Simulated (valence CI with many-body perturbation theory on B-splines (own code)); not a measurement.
**Hyperfine factors and g values of Cm23+**

Computed by relativistic CI+MBPT: five valence electrons over a frozen Dirac-Fock core [Xe] 4f14, a basis of 7 s, 7 p, 8 d, 6 f, 4 g, 1 h functions for each j, with the one-electron correlation potential Σ1 (screened to all orders), the two-electron term Σ2, the three-electron term Σ3, Breit, model QED; selected single and double excitations, second order for the rest (own B-spline code, finite nucleus).

No measured levels were compared; by estimate terms of the open shell hold to 2 to 4 % of their energy, and close levels can change places. Only levels of the ground parity were solved; by the run's estimate the other parity begins above the list, which can be wrong where configurations are misplaced.

A/g_I is the dipole constant over the nuclear g factor μ/I (μ in nuclear magnetons, uniformly magnetised nucleus), B/Q the quadrupole constant per barn. Both hold the static response of the core; the bare values leave it out. Large factors of s and p1/2 electrons are usually good to 5 to 10 %; those of open d and f shells near neutrality can be off by tens of per cent, and small factors of p3/2, d and f electrons come from cancelling terms and can be off by a factor of two or in sign, in half-filled shells by more. B is blank for J = 1/2, where it vanishes, and for nearly pure S terms. Energies count from the lowest level.

Levels are named by their leading jj configuration (3d3/2^4 stands for four electrons in 3d with j = 3/2), which in mixed levels can hold well under half, so a name can repeat and another be missing. Letters in brackets count levels of one name in rising energy.

```
                      Level  E (cm⁻¹)      g  A/g_I (MHz)  A/g_I bare  B/Q (MHz/b)  B/Q bare
      (5d3/2^4 5d5/2) J=5/2         0  1.319         2790        4930        10600      9290
(5d3/2^3 5d5/2^2) J=5/2 [a]     84984  1.346          821        2820         4030      3480
(5d3/2^3 5d5/2^2) J=7/2 [a]    107870  1.171         4920        5990        13900     12600
(5d3/2^3 5d5/2^2) J=3/2 [a]    110450  1.173         6410        7830        10500      9470
   (5d3/2^3 5d5/2^2) J=11/2    113420  1.112         7060        7990        -1700     -1890
    (5d3/2^3 5d5/2^2) J=9/2    120820  1.143         6040        7070        12800     11500
(5d3/2^3 5d5/2^2) J=5/2 [b]    126200  1.135         6410        7430         -381      -255
    (5d3/2^3 5d5/2^2) J=1/2    131360  1.784        -8610       -4190                       
(5d3/2^3 5d5/2^2) J=7/2 [b]    135110  1.077         8060        8840       -14900    -13500
(5d3/2^3 5d5/2^2) J=3/2 [b]    164350  0.792        14800       14100       -13400    -12200
(5d3/2^2 5d5/2^3) J=5/2 [a]    192120  1.304          649        2190          723       650
(5d3/2^2 5d5/2^3) J=7/2 [a]    207630  1.218         3830        5170         -641      -586
   (5d3/2^2 5d5/2^3) J=11/2    211450  1.093         7070        7800          216       208
(5d3/2^2 5d5/2^3) J=9/2 [a]    213970  1.149         5680        6690        -1540     -1410
(5d3/2^2 5d5/2^3) J=1/2 [a]    219020  0.494        24100       22300                       
   (5d3/2^2 5d5/2^3) J=13/2    223310  1.075         7730        8410        -20.7     -1.57
(5d3/2^2 5d5/2^3) J=3/2 [a]    224060  1.179         5310        6550          135      72.1
(5d3/2^2 5d5/2^3) J=5/2 [b]    225660  1.019         9080        9470        -1700     -1470
(5d3/2^2 5d5/2^3) J=9/2 [b]    238140  1.111         6730        7570          513       477
(5d3/2^2 5d5/2^3) J=7/2 [b]    241080  0.991        10000       10400         -495      -413
(5d3/2^2 5d5/2^3) J=5/2 [c]    243200  1.053         8180        8740         1420      1230
(5d3/2^2 5d5/2^3) J=3/2 [b]    245150  0.860        13200       12900         1140      1080
(5d3/2^2 5d5/2^3) J=1/2 [b]    255000  1.777        -9830       -5670                       
(5d3/2^2 5d5/2^3) J=7/2 [c]    257070  1.041         8790        9360          427       364
(5d3/2^2 5d5/2^3) J=9/2 [c]    272250  1.107         6850        7670         4420      4110
(5d3/2^2 5d5/2^3) J=3/2 [c]    297110  1.190         4780        6030        -3510     -3210
(5d3/2^2 5d5/2^3) J=5/2 [d]    303520  1.216         4460        5900         2530      2380
  (5d3/2 5d5/2^4) J=5/2 [a]    318410  1.207         2560        3530        -4050     -3530
  (5d3/2 5d5/2^4) J=7/2 [a]    334350  1.192         4580        5790       -15600    -14100
  (5d3/2 5d5/2^4) J=3/2 [a]    339180  0.990         8650        8650       -11000     -9950
     (5d3/2 5d5/2^4) J=11/2    340310  1.075         7510        8150         1490      1720
      (5d3/2 5d5/2^4) J=9/2    351160  1.118         6360        7190       -16100    -14500
  (5d3/2 5d5/2^4) J=5/2 [b]    359100  1.114         6510        7340         2210      1990
  (5d3/2 5d5/2^4) J=7/2 [b]    364400  1.013         8980        9280        17300     15700
      (5d3/2 5d5/2^4) J=1/2    377010  1.272        -2910       -2430                       
  (5d3/2 5d5/2^4) J=3/2 [b]    407240  0.867        14000       13900        16300     14800
            (5d5/2^5) J=5/2    459660  1.157         4790        5690       -15400    -13800
```

The calculation behind this needed 6.3 min of wall time on one thread of Arm Neoverse V1. The host was shared, so the time is rough.
